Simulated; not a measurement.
Si₆C. Charge 0, multiplicity 1. Geometry PBE0-D4/def2-SVP; atoms count from 1.

```xyz
7

Si   -1.393   -2.585    0.897
Si    1.652   -0.011   -0.126
Si    2.145    2.049   -0.792
Si   -0.125    1.633   -0.488
Si    0.725   -1.885    0.518
Si   -1.199   -0.406    0.218
C    -1.806    1.205   -0.227
```

The restricted singlet is unstable towards broken spin symmetry in Hartree–Fock (as tested in another run); at PBE0-D4/def2-TZVP this wasn't settled. Another isomer (singlet) lies 2.75 eV lower at PBE0-D4/def2-TZVP; other spin states weren't run for this one.

Estimate the Mulliken populations from the PBE0/def2-TZVP orbitals of the program.


| atom | charge (e) |
| --- | --- |
| Si1 | 0.00 |
| Si2 | 0.02 |
| Si3 | -0.03 |
| Si4 | 0.18 |
| Si5 | -0.08 |
| Si6 | 0.27 |
| C7 | -0.34 |
Mulliken values and Mayer orders depend strongly on the basis.

And the Mayer bond orders between bonded heavy atoms (over 0.3)?

Si1–Si5 1.32 (2.26 Å); Si1–Si6 1.08 (2.29 Å); Si2–Si3 1.47 (2.22 Å); Si2–Si4 0.60 (2.45 Å); Si2–Si5 1.28 (2.19 Å); Si3–Si4 1.05 (2.33 Å); Si4–Si6 0.60 (2.41 Å); Si4–C7 1.57 (1.75 Å); Si5–Si6 0.69 (2.45 Å); Si6–C7 1.45 (1.78 Å).
